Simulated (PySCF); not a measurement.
Series: icosahedral heteroboranes. Isolated molecules, 0 K electronic values unless said otherwise. Each species was relaxed from one start; no search for lower structures was made at this level. In the def2 sets, heavy atoms carry core potentials.

These are PBE-D3(BJ)/def2-SVPD // PBE0-D3(BJ)/def2-SVP in PySCF values and carry that method's errors. Excitations are Tamm–Dancoff values on a coarser integration grid.

| species | LUMO (eV) | S1 oscillator strength | dipole moment (D) | S1 excitation (TDA) (eV) | HOMO (eV) |
|---|---|---|---|---|---|
| NB11H12 | -1.63 | 0.000 | 4.37 | 6.28 | ? |
| SB11H11 | -2.56 | 0.000 | 3.23 | ? | -7.91 |
| SeB11H11 | -2.80 | – | ? | – | -7.84 |
| TeB11H11 | ? | 0.000 | 5.50 | 4.41 | -7.62 |
| para-Si2B10H12 | -1.58 | ? | 0.00 | ? | -7.43 |
| ortho-As2B10H10 | -2.78 | 0.002 | 3.83 | 4.79 | -7.42 |
| ortho-P2B10H10 | -2.79 | ? | 2.69 | 4.86 | ? |

Complete the blanks.


- NB11H12, HOMO (eV): -7.87
- SB11H11, S1 excitation (TDA) (eV): 5.43
- SeB11H11, dipole moment (D): 4.07
- TeB11H11, LUMO (eV): -3.22
- para-Si2B10H12, S1 oscillator strength: 0.000
- para-Si2B10H12, S1 excitation (TDA) (eV): 5.86
- ortho-P2B10H10, S1 oscillator strength: 0.001
- ortho-P2B10H10, HOMO (eV): -7.48
